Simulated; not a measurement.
Results of a calculation; reference values are marked as such.
Problem. Coulomb parameter of the 3d shell of the copper ion Cu+ in the model configuration [Ar] 3d9 4s1, as a second difference U = [E(n + 0.5) + E(n - 0.5) - 2 E(n)] / (0.5)^2 with all orbitals relaxed. "Bare": the charge of the atom changes with n. "Screened": the 4s shell takes up the change at fixed total charge, which measures U(3d,3d) + U(4s,4s) - 2 U(3d,4s). Code: a radial shooting solver on a logarithmic mesh with Libxc functionals. Model: scalar-relativistic Kohn-Sham, PBEsol, spin-unpolarised, spherical densities, point nucleus. Estimate both.

Solution. U(bare) = 15.880 eV, U(screened by 4s) = 3.933 eV, against the Slater integral F0(3d,3d) = 27.185 eV with frozen orbitals.

Cost: 5 timed runs behind this took 0.07 to 0.08 s of wall time each (median 0.07 s), on one thread (processor not recorded).
